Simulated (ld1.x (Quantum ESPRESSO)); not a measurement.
Logarithmic derivatives: chromium, RRKJ

ld1.x (Quantum ESPRESSO) 7.5 input, shortened:

```
&input
   title='Cr', zed=24., rel=1, dft='PBESOL', iswitch=3,
   config='[Ar] 3d5 4s0.5 4p0'
 /
 &inputp
   pseudotype=2, tm=.false., lloc=1,
   nlcc=.true., rcore=0.70
 /
3
3S  1  0   2.00   0.00  1.35  1.35  0.0
3D  3  2   5.00   0.00  2.25  2.25  0.0
3P  2  1   6.00   0.00  1.10  1.10  0.0
 &test
   configts(1)='3s2 3p6 3d5 4s0.5 4p0'
 /
```

Occupied shells without a wave of their own: 4s. They enter only through the test configuration that unscreens the potential, and ld1.x also counts them in the model core charge.

The phase is arctan(r·u′/u) with u = r·R(r), unwrapped; energies in Ry, scanned from -8 to 5 Ry. A pole is an energy at which the radial function vanishes at the test radius. The pseudo phase is shifted by a multiple of π to meet the all-electron one at the reference energy, and phase errors are pseudo minus all-electron; the curves can meet again beyond the range given. Levels narrower than the energy grid can be missing from the lists of poles.

Q: For each channel, where are the poles, and over which energies does the pseudopotential scatter like the atom?

A:

```
channel  radius (bohr)  reference energy (Ry)  poles, all-electron  poles, pseudo  unbroken range about the reference energy with phases within 0.05 rad  phase error 1 Ry above the reference energy (rad)
      s           2.44                  -5.66          -5.64, 2.49    -5.64, 2.23                                                             below -0.7                                             -0.000
      p           2.44                  -3.58          -3.52, 3.53    -3.52, 3.48                                                        the whole range                                             -0.000
      d           2.44                  -0.46                -0.16          -0.15                                                              below 0.8                                             +0.033
```

ld1.x takes every shell without a wave as core, so the model core holds the 4s electrons as well and exchange and correlation see them twice. This cancels in the reference configuration, but the file is broken for other ones, and its errors say nothing about a proper core correction.

Phases in the d channel:

```
E (Ry)  all-electron  pseudo
 -8.00         1.425   1.425
 -7.52         1.421   1.421
 -7.04         1.416   1.415
 -6.56         1.410   1.410
 -6.08         1.404   1.404
 -5.60         1.397   1.397
 -5.12         1.388   1.389
 -4.64         1.379   1.379
 -4.16         1.368   1.368
 -3.68         1.355   1.355
 -3.20         1.338   1.339
 -2.72         1.316   1.318
 -2.24         1.287   1.289
 -1.76         1.241   1.244
 -1.28         1.151   1.157
 -0.80         0.817   0.829
 -0.32        -1.367  -1.363
  0.16        -1.743  -1.726
  0.64        -1.894  -1.856
  1.12        -2.071  -1.979
  1.60        -2.421  -2.162
  2.08        -3.252  -2.519
  2.56        -4.047  -3.225
  3.04        -4.367  -3.912
  3.52        -4.514  -4.247
  4.00        -4.598  -4.412
  4.48        -4.655  -4.507
  4.96        -4.699  -4.569
```

The calculation behind this took 1.6 s of wall time on one thread (processor not recorded).
